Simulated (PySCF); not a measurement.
Finite-field polarisability of Pt²⁺ (platinum, charge +2)

[Xe] 4f14 5d8, high-spin 3F determinant. Computed with PySCF 2.14 in ANO-RCC-VTZP (8s7p5d3f1g, 84 functions), with the spin-free X2C one-electron Hamiltonian (Gaussian nucleus). Frozen: [Xe] 4f14. Energy changes in a uniform field (μhartree):

| axis | F (au) | HF | MP2 | CCSD | CCSD(T) |
| --- | --- | --- | --- | --- | --- |
| x | 0.0049 | -98.437 | -102.157 | -102.270 | -103.032 |
| x | 0.0098 | -393.802 | -408.690 | -409.141 | -412.190 |
| y | 0.0049 | -98.437 | -102.157 | -102.270 | -103.032 |
| y | 0.0098 | -393.802 | -408.690 | -409.141 | -412.190 |
| z | 0.0049 | -98.437 | -102.157 | -102.270 | -103.032 |
| z | 0.0098 | -393.802 | -408.690 | -409.141 | -412.190 |

Derive α along x at CCSD(T) from the two fields.

With ΔE = −αF²/2 − γF⁴/24, α = −(16 ΔE(F) − ΔE(2F))/(6F²) = 8.582 bohr³.

And the mean polarisability at each level?

HF 8.199, MP2 8.509, CCSD 8.519, CCSD(T) 8.582 bohr³.

Spin-orbit coupling, absent here, splits the open shell strongly.

The basis has no added diffuse functions, which lowers α.
